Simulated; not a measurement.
Values are calculated unless marked as measured or tabulated.
All-electron atom: Sn2+ in [Kr] 4d8.5 5p3.5 (fractional occupations, a model configuration).

Level of theory: scalar-relativistic Kohn-Sham, SCAN, spin-unpolarised, spherical densities, finite nucleus; meta-GGA in the generalised Kohn-Sham scheme; Fermi nuclear charge, rms radius 4.6519 fm (a radial shooting solver on a logarithmic mesh with Libxc functionals).

Energy parts (hartree):
total: -6175.19456
kinetic: 6447.54301
electron-nucleus: -14877.43606
Hartree: 2419.16486
exchange-correlation: -164.46637

Orbitals (lengths in bohr, moments of r in powers of bohr; <r^-3> diverges for s and p1/2):
orbital  occ.  eigenvalue (hartree)      <r>   <1/r>  <r^-3>
1s          2             -1069.409  0.02906   53.08       -
2s          2             -163.1126   0.1254   12.13       -
2p          6             -146.4177   0.1096   11.65    4697
3s          2             -32.71620   0.3385   4.317       -
3p          6             -27.21287   0.3371   4.103   873.1
3d         10             -18.77861   0.3145   3.866   119.6
4s          2              -6.22482   0.8136   1.700       -
4p          6              -4.53691   0.8747   1.553   158.9
4d        8.5              -2.06130    1.043   1.271   15.93
5p        3.5              -0.80864    2.448  0.5216   18.28

The highest occupied level is 5p at -22.004 eV. Summed over all electrons, <r^2> = 43.52 bohr^2, which gives a Langevin (diamagnetic) susceptibility term of -34.5 x 10^-6 cm^3/mol. The electron density at the nucleus is 1.964e+05 e/bohr^3 (large components only).

Run time: the run behind this needed 0.09 s on one thread (processor not recorded).
